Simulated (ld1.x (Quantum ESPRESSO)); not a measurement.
## Logarithmic derivatives: At, TM

| Property | Result |
| --- | --- |
| Element | astatine (At) |
| Generator | ld1.x (Quantum ESPRESSO) 7.5 |
| Type | norm-conserving Troullier–Martins (Kleinman–Bylander form) |
| Functional | PBE |
| Relativity | fully relativistic |
| Frozen core | [Xe] 4f14 5d10 |
| Valence charge | 7 |
| Reference configuration | 6s2 6p3.5 (charge +1.5) |
| Partial waves | 6s (bound): rc 1.50 bohr; 6p (bound): rc 2.25 bohr; 6d channel at -0.05 Ry: rc 1.85 bohr |
| Local potential | the d channel |
| Core correction | a·sin(br)/r model core, default radius (core density twice the valence density) |

Open shells are filled in proportion to 2j + 1 (rel_dist='average').

The phase is arctan(r·u′/u) with u = r·R(r), unwrapped; energies in Ry, scanned from -4 to 5 Ry. A pole is an energy at which the radial function vanishes at the test radius. The pseudo phase is shifted by a multiple of π to meet the all-electron one at the reference energy, and phase errors are pseudo minus all-electron; the curves can meet again beyond the range given. Levels narrower than the energy grid can be missing from the lists of poles.

Question: For each channel, where are the poles, and over which energies does the pseudopotential scatter like the atom?

Answer:

```
channel  radius (bohr)  reference energy (Ry)  poles, all-electron  poles, pseudo  unbroken range about the reference energy with phases within 0.05 rad  phase error 1 Ry above the reference energy (rad)
      s           2.46                  -2.38                -1.24    -1.26, 1.14                                                              below 0.1                                             -0.002
   p1/2           2.46                  -1.56                 0.14           0.15                                                              below 3.5                                             +0.001
   p3/2           2.46                  -1.30                 1.02           0.96                                                              below 4.1                                             -0.002
   d3/2           2.46                  -0.05                 3.72           0.39                                       not even at the reference energy                                             -2.647
   d5/2           2.46                  -0.05          -3.70, 3.96           0.39                                                            -0.4 to 0.2                                             -2.775
```

Note: ghost states, extra bound levels that the all-electron valence spectrum of the same l lacks: s at -656.7 eV, p1/2 at -283.5 eV, p3/2 at -281.7 eV. A true bound ghost makes a file unfit for plane-wave use.

Phases in the d3/2 channel:

```csv
E (Ry),all-electron,pseudo
-4.00,1.558,1.336
-3.52,1.383,1.317
-3.04,1.339,1.293
-2.56,1.301,1.263
-2.08,1.257,1.223
-1.60,1.197,1.167
-1.12,1.105,1.083
-0.64,0.942,0.946
-0.16,0.593,0.685
0.32,-0.148,-0.275
0.80,-0.859,-3.424
1.28,-1.185,-3.976
1.76,-1.341,-4.250
2.24,-1.431,-4.397
2.72,-1.490,-4.487
3.20,-1.533,-4.547
3.68,-1.568,-4.590
4.16,-1.598,-4.623
4.64,-1.626,-4.649
```

Time and hardware: the run behind this took 1.6 s (wall time) on one thread (processor not recorded).
